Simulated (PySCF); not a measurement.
# How good is the calculation?

Atom-mapped SMILES (the numbers label the heavy atoms): `[O:1]=[CH:2][c:3]1[cH:4][cH:5][s:6][cH:7]1`. Hydrogens are named by the atom that carries them.

[PySCF: GFN2-xTB structure; PBE0/pcSseg-1 with gauge-including orbitals; relativity neglected; a single conformation; no solvent]

Reference values: estimated from measurements, as parent shift plus tabulated substituent increment (solution, not stated per compound (mostly CDCl3 or CCl4); Pretsch, Buehlmann, Badertscher, Structure Determination of Organic Compounds, 4th ed. (2009)).
| atoms | quantity | reference | computed | computed, scaled |
| --- | --- | --- | --- | --- |
| H(C7) | δ $^{1}$H | 8.12 | 8.31 | 7.94 |
| H(C4) | δ $^{1}$H | 7.53 | 7.54 | 7.21 |
| H(C5) | δ $^{1}$H | 7.37 | 7.25 | 6.94 |

Computed shifts are σ(ref) − σ with the named reference compound (TMS for H and C) calculated as an isolated molecule at the same level. The measured values may be among those fitted. Shieldings were converted by linear fits to measured shifts (mostly CDCl3, TMS scale, for H and C): $^{1}$H: δ = 30.01 − 0.943σ (rms 0.16 ppm, 131 shifts, 0.17 ppm with the 2 outliers that the fit left out). A few per cent of atoms miss by over 2 rms, more outside the fitted compound classes.

Q: How far are the unscaled $^{1}$H shifts from the references?

A: Mean signed difference +0.03 ppm, mean absolute 0.11 ppm over 3 comparisons; the largest is +0.19 ppm at H(C7) (hydrogen on an aromatic CH next to the ring sulfur).

Cost: the PBE0/pcSseg-1 NMR shielding run behind this (11 atoms in its input) took 12 s of wall time on one thread (processor not recorded).
